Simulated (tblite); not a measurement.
C₅H₉FOS.
Cartesian coordinates in Å at the GFN2-xTB level; atoms count from 1:
```
atom  x, y, z in Å
C1     0.875   -1.484    0.233
C2     0.320   -0.290    0.372
S3     1.081    1.261   -0.002
C4     2.688    0.777   -0.686
C5    -1.092   -0.089    0.857
F6    -1.510   -1.191    1.567
C7    -2.048    0.150   -0.324
O8    -3.333    0.542    0.064
H9     1.880   -1.633   -0.115
H10    0.318   -2.367    0.495
H11    3.269    0.262    0.074
H12    3.182    1.701   -0.968
H13    2.538    0.152   -1.561
H14   -1.136    0.760    1.555
H15   -1.586    0.896   -0.987
H16   -2.172   -0.789   -0.868
H17   -3.280    1.354    0.582
```

All values are computed: GFN2-xTB (tblite) harmonic vibrations without scaling, gas phase. The method is semi-empirical: single wavenumbers can be off by several per cent or more. One conformer, not necessarily the lowest.

Harmonic wavenumbers (cm⁻¹): 42.4, 47.4, 63.8, 164.6, 192.6, 212.1, 263.5, 294.3, 324.8, 335.4, 460.9, 486.5, 533.0, 668.0, 731.0, 750.4, 854.4, 881.6, 940.9, 941.9, 963.9, 1008.1, 1061.5, 1103.7, 1119.6, 1161.4, 1252.5, 1294.0, 1308.6, 1319.8, 1338.9, 1394.7, 1445.4, 1447.1, 1450.9, 1676.2, 2885.0, 2887.4, 2996.9, 3028.7, 3036.9, 3058.8, 3123.9, 3156.8, 3533.1.

A = 2939, B = 978.2, C = 809.0 MHz; mass 136.036 u (most abundant isotopes); point group C1, symmetry number 1.

Question: What is the zero-point energy?

Answer: Half the sum of the wavenumbers: 28622 cm⁻¹ = 81.83 kcal/mol.

Question: What is S at 200 K and 1 bar for an ideal gas of classical rigid rotors and harmonic oscillators?

Answer: Translation 38.68, rotation 28.12, vibration 20.99: S = 87.8 cal/(mol K).

Question: And Cp and H(200 K) − H(0)?

Answer: Cp = 28.55 cal/(mol K), of which vibrations give 20.60 (their classical limit is 45 R = 89.4); H(200 K) − H(0) = 3.77 kcal/mol without the zero-point energy, 2.18 from vibrations.

Question: Which modes carry the vibrational entropy at 200 K?

Answer: 42.4 cm⁻¹: 4.35; 47.4 cm⁻¹: 4.13; 63.8 cm⁻¹: 3.55; 164.6 cm⁻¹: 1.76; 192.6 cm⁻¹: 1.49; 212.1 cm⁻¹: 1.33 cal/(mol K); the other 39 give 4.36 together.

Question: Blend soft modes into free rotors: weight 1/[1 + (100 cm⁻¹/ν̃)⁴] for the oscillator and the rest for a rotor with moment μB/(μ + B), μ = h/(8π²ν), B = 10⁻⁴⁴ kg m². What vibrational entropy results?

Answer: 18.62 cal/(mol K) in place of 20.99, which changes −T·S at 200 K by +0.47 kcal/mol.

Question: How do the functions run with temperature in this model?

Answer: 
| T (K) | S (cal/(mol K)) | Cp (cal/(mol K)) | H − H(0) (kcal/mol) | G − H(0) (kcal/mol) | ln q(vib) |
| --- | --- | --- | --- | --- | --- |
| 150 | 80.2 | 24.1 | 2.45 | -9.58 | 3.69 |
| 250 | 94.6 | 33.0 | 5.31 | -18.35 | 6.43 |
| 298.15 | 100.8 | 37.3 | 7.00 | -23.06 | 7.71 |
| 400 | 113.0 | 45.9 | 11.25 | -33.96 | 10.33 |
| 600 | 134.3 | 59.0 | 21.83 | -58.74 | 15.25 |
| 900 | 160.7 | 71.3 | 41.53 | -103.14 | 22.03 |

q(vib) and H(0) count from the zero-point level.

Hindered rotation and anharmonicity are outside this model. Other conformers, if any are populated, would add a mixing term that is left out. The structure is chiral; the term R ln 2 for an equal mix with its mirror image is left out.
